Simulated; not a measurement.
Species: Br IV. Configuration: [Ar] 3d10 4s2 4p(up 1.25, down 0.75) (fractional occupations, a model configuration).

Method: non-relativistic Kohn-Sham, PBE, spin-polarised, spherical densities, point nucleus; computed with a radial shooting solver on a logarithmic mesh with Libxc functionals.

Energy parts (Ry):
part                        energy
total                  -5142.46700
kinetic                 5139.60833
electron-nucleus      -12207.16898
Hartree                 2104.61945
exchange-correlation    -179.52580

Orbitals (lengths in bohr, moments of r in powers of bohr; r(max) is where P^2 peaks):
orbital  occ.  eigenvalue (Ry)   r(max)       <r^4>
1s up       1        -964.8223  0.02885  0.00001659
1s down     1        -964.8193  0.02885  0.00001659
2s up       1        -126.4390   0.1630    0.003354
2s down     1        -126.4375   0.1630    0.003354
2p up       3        -114.2579   0.1291    0.002323
2p down     3        -114.2550   0.1291    0.002323
3s up       1        -19.69700   0.4937      0.2092
3s down     1        -19.69291   0.4937      0.2090
3p up       3        -15.43400   0.4852      0.2412
3p down     3        -15.42932   0.4852      0.2408
3d up       5         -7.83482   0.4300      0.3840
3d down     5         -7.82887   0.4300      0.3812
4s up       1         -3.93341    1.396       11.76
4s down     1         -3.88791    1.393       11.80
4p up    1.25         -2.94779    1.549       19.73
4p down  0.75         -2.90206    1.547       20.01

The highest occupied level is 4p down at -39.485 eV. Virial ratio -V/T = 2.00056. The spin density at the nucleus is -0.1717 e/bohr^3 (1s -0.0518, 2s 0.0152, 3s 0.0067, 4s -0.1418), a Fermi contact field of -9 T. The density falls to 0.001 e/bohr^3 at r = 3.31 bohr. Spin moment in Bohr magnetons: 0.5. The electron density at the nucleus is 2.961e+04 e/bohr^3. Summed over all electrons, <r^2> = 20.26 bohr^2, which gives a Langevin (diamagnetic) susceptibility term of -16 x 10^-6 cm^3/mol.

Run time: the calculation behind this took 0.14 s (wall time) on one thread (processor not recorded).
